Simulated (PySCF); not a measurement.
# Spinor energies of Es⁷³⁺ (einsteinium, charge +73)

Start: [Ar] 3d8; 3d3/2 filled at m_j = -3/2, -1/2, +1/2, +3/2; 3d5/2 filled at m_j = -1/2, +1/2, +3/2, +5/2. Calculated with PySCF 2.14 in an uncontracted even-tempered set (15 s from 28 bohr⁻², ratio 2.8; 13 p from 36 bohr⁻², ratio 2.8; 8 d from 36 bohr⁻², ratio 2.8; 3 f from 120 bohr⁻², ratio 3): generalised Hartree-Fock with the X2C-1e Hamiltonian and a Gaussian nucleus; one run each with spin-orbit coupling (SO) switched off, then screened by Boettger's factors.

```json
{"spinor shell": "1s1/2", "electrons": "2", "ε, spin-free (eV)": "-144777.8", "ε, screened SO (eV)": "-144651.2", "weight of nominal j (screened SO)": "1.000", "rms radius, screened SO (bohr)": "0.0136"}
{"spinor shell": "2s1/2", "electrons": "2", "ε, spin-free (eV)": "-32288.5", "ε, screened SO (eV)": "-32247.0", "weight of nominal j (screened SO)": "1.000", "rms radius, screened SO (bohr)": "0.0550"}
{"spinor shell": "2p1/2", "electrons": "2", "ε, spin-free (eV)": "-27181.6", "ε, screened SO (eV)": "-31371.0", "weight of nominal j (screened SO)": "1.000", "rms radius, screened SO (bohr)": "0.0457"}
{"spinor shell": "2p3/2", "electrons": "4", "ε, spin-free (eV)": "-27181.6", "ε, screened SO (eV)": "-25777.4", "weight of nominal j (screened SO)": "1.000", "rms radius, screened SO (bohr)": "0.0561"}
{"spinor shell": "3s1/2", "electrons": "2", "ε, spin-free (eV)": "-11951.2", "ε, screened SO (eV)": "-11939.0", "weight of nominal j (screened SO)": "1.000", "rms radius, screened SO (bohr)": "0.138"}
{"spinor shell": "3p1/2", "electrons": "2", "ε, spin-free (eV)": "-10507.5", "ε, screened SO (eV)": "-11569.4", "weight of nominal j (screened SO)": "1.000", "rms radius, screened SO (bohr)": "0.130"}
{"spinor shell": "3p3/2", "electrons": "4", "ε, spin-free (eV)": "-10507.5", "ε, screened SO (eV)": "-10138.5", "weight of nominal j (screened SO)": "1.000", "rms radius, screened SO (bohr)": "0.150"}
{"spinor shell": "3d3/2", "electrons": "4", "ε, spin-free (eV)": "-9461.5", "ε, screened SO (eV)": "-9624.7", "weight of nominal j (screened SO)": "0.999", "rms radius, screened SO (bohr)": "0.127"}
{"spinor shell": "3d5/2", "electrons": "4", "ε, spin-free (eV)": "-9461.5", "ε, screened SO (eV)": "-9345.3", "weight of nominal j (screened SO)": "1.000", "rms radius, screened SO (bohr)": "0.132"}
```

```
   quantity     spin-free   screened SO
E (hartree)  -28291.32302  -28435.42890
        M_J             4             4
       ⟨J²⟩        20.000        20.000
       ⟨L²⟩        12.000        13.610
       ⟨S²⟩         2.000         1.898
```

Each row is a mean over spinors that exchange with the open shell spreads, by up to 52.974 eV (3p3/2).

Breit and QED terms are absent; they matter most for the inner s and p1/2 levels.

Densities and radii are taken from the X2C orbitals without a picture-change correction, which distorts them close to the nucleus.

Without spin-orbit coupling the j labels of p, d and f shells carry no meaning; the spin-free column gives the mean over the occupied spinors of each nl shell.

Of two timed runs behind this, the shorter needed 6.6 s of wall time and the longer 13 s, on one thread of Arm Neoverse V1. The hosts were shared, so the times are rough. Work shared with other runs, such as the integrals, isn't counted.
